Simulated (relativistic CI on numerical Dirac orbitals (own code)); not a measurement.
Radial Dirac CI calculation of Cm⁵⁺.

Command:

```sh
python run_levels.py task.json out
```

Input:

```
atom Cm  Z=96  charge=5  electrons=91
nucleus A=247  rms_radius_fm=5.8153
hamiltonian dirac-coulomb  breit=on  qed=on  c_scale=1
orbitals kli  potential=per-configuration
slater_scale 1
correlation none
mixing on
grid step=0.0125 r_max=53.9
scf mixing=0.4 start=green max_iterations=150 tolerance=2e-08 node_fill=0.05
configurations
  [Rn] 5f5
  [Rn] 5f4 7s
  [Rn] 5f3 7s2
end
```

Output:

```
SCF 1: [Rn] 5f5
 iter      energy (Ha)   residual   last orbital (Ha)
    1    -31222.352106   4.17e+00     -5.26881
    2    -31309.450325   1.46e+00     -3.58046
    3    -31319.417379   3.56e-01     -3.04375
    4    -31319.816750   2.35e-01     -3.06134
    5    -31319.975122   1.70e-02     -3.02223
    6    -31319.979024   8.03e-03     -3.02035
    7    -31319.978143   8.55e-04     -3.01797
    8    -31319.978386   6.63e-04     -3.01936
    9    -31319.978267   1.03e-04     -3.01903
   10    -31319.978243   2.60e-06     -3.01900
   11    -31319.978243   1.69e-07     -3.01901
   12    -31319.978243   1.93e-08     -3.01901
SCF 2: [Rn] 5f4 7s
 iter      energy (Ha)   residual   last orbital (Ha)
    1    -31226.459285   4.06e+00     -2.60848
    2    -31308.669188   1.47e+00     -1.99217
    3    -31318.685735   3.36e-01     -1.75763
    4    -31319.110304   1.75e-01     -1.76755
    5    -31319.192511   3.94e-02     -1.74343
    6    -31319.189651   8.15e-03     -1.73287
    7    -31319.192362   3.43e-03     -1.73488
    8    -31319.191796   2.61e-04     -1.73436
    9    -31319.191743   3.49e-05     -1.73427
   10    -31319.191749   3.93e-06     -1.73427
   11    -31319.191749   3.42e-07     -1.73427
   12    -31319.191749   3.28e-09     -1.73427
SCF 3: [Rn] 5f3 7s2
 iter      energy (Ha)   residual   last orbital (Ha)
    1    -31230.051538   3.93e+00     -2.60848
    2    -31307.669708   1.47e+00     -2.02317
    3    -31317.736707   3.32e-01     -1.80175
    4    -31318.118472   1.71e-01     -1.82118
    5    -31318.185251   3.52e-02     -1.80062
    6    -31318.182529   7.68e-03     -1.79148
    7    -31318.184717   2.65e-03     -1.79359
    8    -31318.184328   3.15e-04     -1.79316
    9    -31318.184273   2.36e-05     -1.79308
   10    -31318.184276   3.35e-06     -1.79308
   11    -31318.184276   1.17e-07     -1.79308
   12    -31318.184276   5.06e-09     -1.79308
orbital energies (Ha): 5p3/2 -10.8484  5d3/2 -7.0908  5d5/2 -6.6893  6s -4.3321  6p1/2 -3.5300  6p3/2 -3.0190  5f5/2 -2.6156  5f7/2 -2.5570
configuration averages (Ha): Dirac-Coulomb, Breit, QED
  5f5                         -31319.978243   43.970909   31.228349
  5f4 7s                      -31319.191749   43.977005   31.231350
  5f3 7s2                     -31318.184276   43.983689   31.234679
levels: no., configuration, term, J, E (cm-1), weight
   1 5f5                    6H*  5/2              0.0  0.72
   2 5f5                    6H*  7/2           4516.9  0.83
   3 5f5                    6H*  9/2           8711.7  0.88
   4 5f5                    6F*  3/2          10588.6  0.72
   5 5f5                    6F*  5/2          10622.8  0.53
   6 5f5                    6F*  1/2          10983.2  0.84
   7 5f5                    6H*  11/2         12389.8  0.85
   8 5f5                    6F*  7/2          14637.1  0.71
   9 5f5                    6H*  13/2         15548.2  0.76
  10 5f5                    6H*  15/2         17640.2  0.51
  11 5f5                    6F*  9/2          18745.1  0.79
  12 5f5                    6F*  5/2          21053.5  0.32
  13 5f5                    6F*  11/2         22611.6  0.79
  14 5f5                    4M*  15/2         22684.7  0.50
lowest total energy -31245.063156 Ha
end: converged
```

Run time about 0.54 s of CPU on one thread of Neoverse-V1 (shared host).
